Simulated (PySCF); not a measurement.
From one molecule to another.

First species: C₃H₁₁NSi₂.
SMILES: `CN[SiH]1C[SiH2]C1`

Second species: C6H6O3.
Numbering: `[CH3:1][O:2][C:3](=[O:4])[c:5]1[cH:6][cH:7][o:8][cH:9]1` (hydrogens: H10, H11, H12 on C1; H13 on C6; H14 on C7; H15 on C9)

Geometry (PBE0-D3(BJ)/def2-SVP, Å), atoms numbered from 1 in this order:
```xyz
15
C6H6O3 angstrom
C     -2.5980   -0.1590   -0.1939
O     -1.2085    0.1083   -0.2219
C     -0.4186   -0.8801    0.2189
O     -0.8368   -1.9394    0.6153
C      1.0008   -0.5080    0.1560
C      1.6079    0.7152   -0.2831
C      2.9463    0.5309   -0.1341
O      3.2022   -0.7050    0.3592
C      2.0314   -1.3267    0.5324
H     -3.0942    0.7525   -0.5473
H     -2.9307   -0.4042    0.8256
H     -2.8486   -1.0063   -0.8498
H      1.0969    1.5992   -0.6554
H      3.8140    1.1565   -0.3260
H      2.0520   -2.3396    0.9263
```

Levels: CAM-B3LYP/def2-SVPD for dipole moment, HOMO energy, LUMO energy, HOMO–LUMO gap, static isotropic polarisability and electronic spatial extent ⟨r²⟩ about the centre of nuclear charge; TDDFT CAM-B3LYP/def2-SVPD for lowest singlet excitation; TDA CAM-B3LYP/def2-SVPD for lowest triplet excitation (Tamm–Dancoff); ΔSCF CAM-B3LYP/def2-SVPD for vertical ionisation energy; PBE0-D3(BJ)/def2-SVP for rotational constant A and rotational constant C. Geometries: PBE0-D3(BJ)/def2-SVP. Each structure is a single optimised conformer of the isolated species, non-relativistic unless stated. Electronic properties by PySCF.

The conformers computed, where there is a choice (atom-mapped SMILES and torsion angles):
- `[CH3:1][NH:2][SiH:3]1[CH2:4][SiH2:5][CH2:6]1`: C1–N2–Si3–C4 -165°
- `[CH3:1][O:2][C:3](=[O:4])[c:5]1[cH:6][cH:7][o:8][cH:9]1`: C1–O2–C3–O4 0°, O2–C3–C5–C6 1°

```
                                                         property    column X    column Y
                                                    dipole moment      2.17 D      1.28 D
                                                      HOMO energy    -8.42 eV    -8.02 eV
                                                      LUMO energy     0.14 eV     1.11 eV
                                                    HOMO–LUMO gap     8.56 eV     9.13 eV
                                        lowest singlet excitation     5.50 eV     6.01 eV
                         lowest triplet excitation (Tamm–Dancoff)     3.81 eV     5.77 eV
                                  static isotropic polarisability     78.6 au     95.2 au
                                       vertical ionisation energy     9.20 eV     8.69 eV
electronic spatial extent ⟨r²⟩ about the centre of nuclear charge  1290 bohr²  1067 bohr²
                                            rotational constant A   4.699 GHz   4.791 GHz
                                            rotational constant C   0.852 GHz   1.237 GHz
```

Which column belongs to which species?

Column X is the second species and column Y the first. The first has 17 atoms and 64 electrons, the second 15 and 66.

How does each property change from the first species to the second?

dipole moment +0.89 D; HOMO energy -0.40 eV; LUMO energy -0.97 eV; HOMO–LUMO gap -0.57 eV; lowest singlet excitation -0.51 eV; lowest triplet excitation (Tamm–Dancoff) -1.96 eV; static isotropic polarisability -16.6 au; vertical ionisation energy +0.51 eV; electronic spatial extent ⟨r²⟩ about the centre of nuclear charge +223 bohr²; rotational constant A -0.092 GHz; rotational constant C -0.385 GHz.

On the first: A dipole of 1.28 D is allowed in C1, and pure rotational transitions are dipole-allowed. No computed singlet falls in the visible range (750 to 380 nm, 1.65 to 3.26 eV); S1 lies 2.75 eV above its blue end.

On the second: S1 lies 3.06 eV below the HOMO–LUMO gap; its leading configuration is HOMO−1→LUMO, weight 0.87. The polarisability is 11.65 Å³ as a volume (1 au = 0.148185 Å³), or 1.19 au for each of the 66 electrons.

Wall time of the runs with 15 to 17 atoms in the input: PBE0-D3(BJ)/def2-SVP geometry optimisation (2 runs), 51 to 74 s each; TDDFT CAM-B3LYP/def2-SVPD (2 runs), 1.7 to 1.8 min each. They ran on one thread (processor not recorded). Each time covers all that its run computed.
